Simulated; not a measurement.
The hassium ion Hs8+, 100 electrons, occupied as [Rn] 5f14.

Method: Dirac Kohn-Sham, XLYP, spin-unpolarised, spherical densities, point nucleus; computed with a radial shooting solver on a logarithmic mesh with Libxc functionals.

Energy parts (eV):
total: -1168857.73
kinetic: 1632961.13
electron-nucleus: -3194674.35
Hartree: 410673.47
exchange-correlation: -17817.97

Orbitals (lengths in bohr, moments of r in powers of bohr; r(90%) holds 90 % of the orbital's charge):
orbital  occ.  eigenvalue (eV)  r(90%)
1s1/2       2        -174626.0  0.0198
2s1/2       2        -34943.39  0.0692
2p1/2       2        -33814.94  0.0589
2p3/2       4        -24945.09  0.0759
3s1/2       2        -9331.480   0.169
3p1/2       2        -8829.889   0.161
3p3/2       4        -6702.031   0.193
3d3/2       4        -5982.402   0.171
3d5/2       6        -5604.166   0.179
4s1/2       2        -2679.128   0.350
4p1/2       2        -2445.365   0.349
4p3/2       4        -1848.184   0.407
4d3/2       4        -1502.228   0.405
4d5/2       6        -1402.632   0.420
4f5/2       6        -947.4803   0.405
4f7/2       8        -918.6451   0.412
5s1/2       2        -742.9891   0.685
5p1/2       2        -642.7035   0.706
5p3/2       4        -476.9705   0.825
5d3/2       4        -335.9713   0.898
5d5/2       6        -312.1574   0.936
5f5/2       6        -149.1340    1.19
5f7/2       8        -144.5412    1.21
6s1/2       2        -208.1607    1.42
6p1/2       2        -173.9855    1.53
6p3/2       4        -140.3687    1.81

The highest occupied level is 6p3/2 at -140.37 eV. The density falls to 0.001 e/bohr^3 at r = 2.62 bohr. Summed over all electrons, <r^2> = 32.65 bohr^2, which gives a Langevin (diamagnetic) susceptibility term of -25.9 x 10^-6 cm^3/mol.

Run time: the calculation behind this needed 0.24 s of wall time on one thread (processor not recorded).
